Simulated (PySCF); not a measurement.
Predicted microwave data (PBE0-D3(BJ)/def2-SVP geometry optimisation, gas phase (PySCF 2.14.0)) for one isomer of C9H9NS:

| Property | Result |
| --- | --- |
| Rotational constants | A = 2537, B = 638.5, C = 513.4 MHz |
| Dipole components | \|μa\| = 0.02 D, \|μb\| = 0.76 D, \|μc\| = 0.00 D |
| Inertial defect | -6.35 u·Å² |
| κ | -0.88 |

Question: Which candidate fits, each taken in the one conformer that was computed?
A. `[CH:1]#[C:2][C@@:3]([CH:4]=[CH2:5])([CH2:6][CH3:7])[C:8](=[S:9])[C:10]#[N:11]` with C2–C3–C4–C5 -142°, C2–C3–C6–C7 -174°, C2–C3–C8–S9 -109°
B. `[CH3:1][CH2:2][c:3]1[cH:4][s:5][c:6]2[cH:7][n:8][cH:9][cH:10][c:11]12` with C1–C2–C3–C4 -102°
C. `[CH3:1][CH2:2][c:3]1[cH:4][cH:5][c:6]2[s:7][cH:8][n:9][c:10]2[cH:11]1` with C1–C2–C3–C4 -87°
D. 2,5-dimethylbenzothiazole, `Cc1ccc2sc(C)nc2c1`
E. `[CH3:1][S:2][c:3]1[cH:4][c:5]([CH3:6])[cH:7][c:8]([C:9]#[N:10])[cH:11]1` with C1–S2–C3–C4 3°

Answer: D. It is Cc1ccc2sc(C)nc2c1, an asymmetric top. The candidates at the same level (rigid rotor, commonest isotopes):

```
                   SMILES  A (MHz)  B (MHz)  C (MHz)  μa (D)  μb (D)  μc (D)  Δ (u·Å²)  point group                        rotor
       CSc1cc(C)cc(C#N)c1     1364    656.2    445.7    4.68    3.90    0.08     -6.57            –               asymmetric top
          CCc1ccc2scnc2c1     2593    588.2    502.3    0.54    1.22    0.10    -47.92           C1  near-prolate asymmetric top
        Cc1ccc2sc(C)nc2c1     2537    638.5    513.4    0.02    0.76    0.00     -6.35      near Cs               asymmetric top
C#C[C@@](C=C)(CC)C(=S)C#N     1013    912.0    803.2    3.35    0.89    0.48   -423.67           C1               asymmetric top
          CCc1csc2cnccc12     1385    932.6    584.2    3.07    0.09    0.28    -41.78           C1               asymmetric top
```

`CCc1ccc2scnc2c1` has B 8 % too low; `CCc1csc2cnccc12` has B 46 % too high; `CSc1cc(C)cc(C#N)c1` has A 46 % too low; `C#C[C@@](C=C)(CC)C(=S)C#N` has A 60 % too low. No structure here is proved a minimum.

Cost: 5 timed runs behind this (PBE0-D3(BJ)/def2-SVP geometry optimisation; inputs of 20 atoms) took 65 s to 3.7 min of wall time each (median 2 min), on 1 to 2 threads of various AMD EPYC and Intel Xeon processors (where recorded). Some hosts were shared, so the times are rough.
